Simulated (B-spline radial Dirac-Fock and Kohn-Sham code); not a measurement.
**Md: non-radiative channels of the 3s vacancy**

System: atomic mendelevium in the configuration 1s2 2s2 2p6 3s2 3p6 3d10 4s2 4p6 4d10 4f14 5s2 5p6 5d10 5f13 6s2 6p6 6d2 (an excited configuration).

Input of the calculation (task.json; shells as n, l, electrons):

```json
{"items": [{
  "Z": 101,
  "q": 0,
  "cfg": [[1, 0, 2], [2, 0, 2], [2, 1, 6], [3, 0, 2], [3, 1, 6], [3, 2, 10], [4, 0, 2], [4, 1, 6], [4, 2, 10], [4, 3, 14], [5, 0, 2], [5, 1, 6], [5, 2, 10], [5, 3, 13], [6, 0, 2], [6, 1, 6], [6, 2, 2]],
  "A": 258,
  "rrms": 5.8921,
  "do": ["binding", "quiet", "decay"],
  "holes": ["K", "L1", "L2", "L3", "M1", "M2", "M3", "M4", "M5", "N1", "N2", "N3", "N4", "N5", "N6", "N7"]
}]}
```

Run with: `python xray_run.py task.json out`

The computed values come from a B-spline atomic structure program: a relativistic independent-particle model: LDA orbitals of the hole state, radiative multipoles to third order, Auger rates from the Coulomb interaction with a continuum orbital, Dirac-Fock energies. Kinetic energies are configuration averages from the vacuum level; the two-hole energies are estimated from single-hole states.

```
transition  kinetic energy (eV)  width (meV)  share (%)
   M1-M3N2                 6.77         1050        4.9
   M1-M2O2                25.68          379        1.8
   M1-M2O3                129.6          406        1.9
   M1-M2O5                273.6          298        1.4
   M1-M3N3                412.8          559        2.6
   M1-M4N1                473.8          558        2.6
   M1-M5N1                747.0          744        3.5
   M1-M3N5                800.6          547        2.6
   M1-M3N6                    –         4290       20.0
   M1-M3N7                    –         5050       23.6
   M1-M5N3               1354.5          271        1.3
   M1-M5N5               1744.1          315        1.5
   M1-M3O6               1863.5          356        1.7
   M1-M3O7               1866.1          401        1.9
   M1-M5N6                    –          269        1.3
   M1-M5N7                    –          379        1.8
```

A dash stands for an energy that rests on an unreliable hole state.

Coster-Kronig rates are the weakest part of this model and often come out 1.5 to 2.5 times too large. The listed channels hold 74 % of the non-radiative rate. Summed by principal shells, of 21.4 eV in all: MMN 73.0 %, MMO 16.6 %, MNN 6.3 %, MNO 2.1 %, MMP 1.6 %.
